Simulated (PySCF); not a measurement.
Match the calculated data to a structure.

All candidates are C5H6F2O2.

| technique | computed result |
| --- | --- |
| UV, strongest line | among the 8 lowest singlet transitions: S2 at 6.53 eV (190 nm, f = 0.311) [TDDFT PBE0/def2-SVPD] |
| Rotational structure | rotational constants A, B, C: 3.393, 0.896, 0.753 GHz [GFN2-xTB] |
| UV, first state | lowest singlet excitation: 5.27 eV (235 nm, f = 0.000) [TDDFT PBE0/def2-SVPD] |
| Polarisability | 70.5 au [PBE0/def2-SVPD] |
| Triplet | lowest triplet excitation (Tamm–Dancoff): 4.16 eV [TDA PBE0/def2-SVPD] |
| Dipole | 1.40 D [PBE0/def2-SVPD] |

The electronic properties come from PySCF, for the isolated species, density fitting. Levels stand in brackets. Isolated species at its GFN2-xTB geometry (one conformer only).

Problem. Which candidate is it?
A. `CO/C(C)=C(/F)C(=O)F`
B. `FC1(F)OCC12COC2`
C. `CC(=O)[C@@H](F)[C@@H]1O[C@H]1F`
D. `CCOC(=O)C=C(F)F`
E. `O=C1CCO[C@H]1C(F)F`

Solution. D. It is `CCOC(=O)C=C(F)F`. Numbering: `[CH3:1][CH2:2][O:3][C:4](=[O:5])[CH:6]=[C:7]([F:8])[F:9]`. Its formula, C5H6F2O2, gives 2 degrees of unsaturation: 0 rings and 2 π bonds in the structure found. S1 is mainly HOMO−1→LUMO (weight 0.92); the largest Löwdin shares of the orbital it empties are 0.66 on the ester carbonyl oxygen, 0.10 on the ester single-bonded oxygen, 0.09 on the ester carbonyl carbon and 0.07 on the alkene CH carbon, of the orbital it fills 0.27 on the =CF2 carbon, 0.18 on the ester carbonyl carbon, 0.17 on the ester carbonyl oxygen and 0.15 on the alkene CH carbon. The optimised geometry has point group C1 and is an asymmetric top.

The others, at the same levels:
- `CC(=O)[C@@H](F)[C@@H]1O[C@H]1F` fails: its computed lowest singlet excitation is 4.43 eV (280 nm, f = 0.000) (against 5.27 eV), lowest triplet excitation (Tamm–Dancoff) is 3.84 eV (against 4.16 eV) and strongest line among the 8 lowest singlet transitions is S7 at 8.17 eV (152 nm, f = 0.026) (against S2 at 6.53 eV).
- `O=C1CCO[C@H]1C(F)F` fails: its computed lowest singlet excitation is 4.21 eV (295 nm, f = 0.001) (against 5.27 eV), lowest triplet excitation (Tamm–Dancoff) is 3.64 eV (against 4.16 eV) and static isotropic polarisability is 63.9 au (against 70.5 au).
- `FC1(F)OCC12COC2` fails: its computed lowest singlet excitation is 6.84 eV (181 nm, f = 0.000) (against 5.27 eV), lowest triplet excitation (Tamm–Dancoff) is 6.51 eV (against 4.16 eV) and static isotropic polarisability is 62.3 au (against 70.5 au).
- `CO/C(C)=C(/F)C(=O)F` fails: its computed lowest triplet excitation (Tamm–Dancoff) is 3.09 eV (against 4.16 eV), strongest line among the 8 lowest singlet transitions is S1 at 5.13 eV (242 nm, f = 0.392) (against S2 at 6.53 eV) and static isotropic polarisability is 73.8 au (against 70.5 au).

Each candidate is one conformer, not necessarily the lowest. The conformers computed, where there is a choice (atom-mapped SMILES and torsion angles):
- `[CH3:1][CH2:2][O:3][C:4](=[O:5])[CH:6]=[C:7]([F:8])[F:9]`: C1–C2–O3–C4 -81°, C2–O3–C4–O5 -1°, O3–C4–C6–C7 -3°
- `[CH3:1][C:2](=[O:3])[C@@H:4]([F:5])[C@@H:6]1[O:7][C@H:8]1[F:9]`: C1–C2–C4–F5 0°, C2–C4–C6–O7 127°
- `[CH3:1][O:2]/[C:3]([CH3:4])=[C:5](/[F:6])[C:7](=[O:8])[F:9]`: C1–O2–C3–C4 0°, C3–C5–C7–O8 0°

The conformers of `O=C1CCO[C@H]1C(F)F` aren't listed.

Cost: 5 timed runs behind this (TDDFT PBE0/def2-SVPD; inputs of 15 atoms) needed 46 s to 2.5 min of wall time each (median 1.7 min), on one thread of various Arm Neoverse and Intel Xeon processors (where recorded). Some hosts were shared, so the times are rough.
